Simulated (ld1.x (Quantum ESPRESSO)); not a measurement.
## Configuration tests for Cu (Z = 29) (TM)

copper (Cu), norm-conserving Troullier–Martins (Kleinman–Bylander form), made with ld1.x (Quantum ESPRESSO) 7.5 (PBE, fully relativistic). Core [Ne], reference 3s2 3p6 3d10 4s1 4p0. Waves: 3s (bound): rc 0.95 bohr; 3p (bound): rc 0.90 bohr; 3d (bound): rc 0.85 bohr. Local part: the d channel. Core correction: a·sin(br)/r model core inside 0.60 bohr.

Open shells are filled in proportion to 2j + 1 (rel_dist='average').

Occupied shells without a wave of their own: 4s. They enter only through the test configuration that unscreens the potential, and ld1.x also counts them in the model core charge.

Energies are relative to the spin-unpolarised reference configuration 3s2 3p6 3d10 4s1 4p0; without spin polarisation the order of configurations can differ from experiment. The d channel is local and has no spin–orbit splitting in the pseudo-atom.

ld1.x takes every shell without a wave as core, so the model core holds the 4s electrons as well and exchange and correlation see them twice. This cancels in the reference configuration, but the file is broken for other ones, and its errors say nothing about a proper core correction.

| valence configuration | charge | ΔE all-electron (eV) | error AE − PS (meV) |
| --- | --- | --- | --- |
| 3s2 3p6 3d10 4s0 4p0 | +1 | 8.149 | -1680 |
| 3s2 3p6 3d9 4s0 4p0 | +2 | 29.482 | -3094 |
| 3s2 3p6 3d8 4s0 4p0 | +3 | 68.501 | -4894 |
| 3s2 3p6 3d10 4s0.5 4p0 | +0.5 | 3.162 | -721 |
| 3s1 3p6 3d10 4s1 4p0 | +1 | 122.230 | +236 |
| 3s2 3p6 3d7 4s0 4p0 | +4 | 128.209 | -6991 |
| 3s2 3p6 3d9 4s1 4p0 | +1 | 11.579 | +120 |

Levels in the configuration 3s2 3p6 3d10 4s0 4p0:

| level | all-electron (eV) | pseudo (eV) |
| --- | --- | --- |
| 3s j=1/2 | -123.290 | -124.513 |
| 3p j=1/2 | -82.504 | -83.754 |
| 3p j=3/2 | -79.932 | -81.172 |
| 3d j=3/2 | -13.823 | -14.842 |
| 3d j=5/2 | -13.550 | -14.842 |

These tests converged, but a pseudo level misses the all-electron one widely, so the file describes the atom poorly there or has found another state: 3s2 3p6 3d10 4s0 4p0: empty 4s by 2.1 eV; 3s2 3p6 3d9 4s0 4p0: empty 4s by 3.8 eV; 3s2 3p6 3d8 4s0 4p0: empty 4s by 7.2 eV (a node warning on the way); 3s2 3p6 3d10 4s0.5 4p0: 4s by 1.7 eV; 3s1 3p6 3d10 4s1 4p0: 4s by 2.6 eV; 3s2 3p6 3d7 4s0 4p0: empty 4s by 13.7 eV; 3s2 3p6 3d9 4s1 4p0: 4s by 2.4 eV.

A Bessel basis up to 400 Ry misses an occupied level by 0.08 Ry, so cutoffs and ghosts were not judged. The potential misses its own reference levels by up to 1.2 eV, so it is not fit for use.

Run time: the calculation behind this took 2.7 s (wall time) on one thread (processor not recorded).
